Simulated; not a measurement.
Input:

Input:
```yaml
crystal:
  periodic: [false, false, false]
  atoms:
    - {symbol: Lu, position_ang: [0.18190811, 0.11300637, 0.04188786]}
    - {symbol: F, position_ang: [-1.11846589, 0.59716403, -1.23764703]}
    - {symbol: F, position_ang: [-0.31658702, -1.48865873, 0.90719835]}
basis:
  gaussian:
    orbitals: def2-TZVP
hamiltonian:
  xc: {name: B2PLYP}
magnetization: {spin_polarized: true, initial_magnetization: 1}
correlation: {electrons: outside_noble_gas}
```

Predict the final energy.

-1434.67182 Eh (B2PLYP/def2-TZVP). The basis has 158 functions.
